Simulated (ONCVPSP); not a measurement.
# PBEsol ONCV dataset for W (Z = 74), non-relativistic all-electron reference.

tungsten (W), optimised norm-conserving Vanderbilt (ONCV), made with ONCVPSP 4.0.1 (PBEsol, non-relativistic). Core [Kr] 4d10 4f14, reference 5s2 5p6 5d4 6s2. Waves: 5s+6s: rc 2.00 bohr, ncon 3, nbas 6, qcut 5.9 1/bohr, 2 projectors; 5p: rc 1.40 bohr, ncon 4, nbas 7, qcut 5.1 1/bohr, 2 projectors, debl 1.5 Ha; 5d: rc 2.15 bohr, ncon 4, nbas 8, qcut 8.5 1/bohr, 2 projectors, debl 2.2 Ha; f scattering state at 0.17 Ha: rc 2.05 bohr, ncon 3, nbas 8, qcut 4.7 1/bohr, 1 projector. Local part: polynomial inside 1.35 bohr (lpopt 3, dvloc0 4 Ha). Core correction: none.

(1) Estimate the cutoffs (Ha) at which the residual kinetic energy of the hardest occupied pseudo-wave falls to 1 and 0.1 mHa per electron.

(2) Does the potential have ghost states?

(3) Which valence shell sets the plane-wave cutoff?

(4) Tests: 5s2 5p6 5d4 6s1; 5s2 5p6 5d4 6s0; 5s2 5p6 5d3 6s0; 5s2 5p6 5d3 6s2 6p1. Which has the largest error in its energy relative to the reference configuration, and how large is it?

Answers

(1) 66 Ha and 78 Ha.

(2) No bound ghost flagged; no localised positive-energy state flagged.

(3) 5p: 66 Ha for 1 mHa per electron, against 16 Ha for 5d.

(4) 5s2 5p6 5d3 6s0, with -4.1 meV (all-electron minus pseudo) on +47.73 eV.

The ONCVPSP run behind this took 6.1 s (wall time) on one thread (processor not recorded).
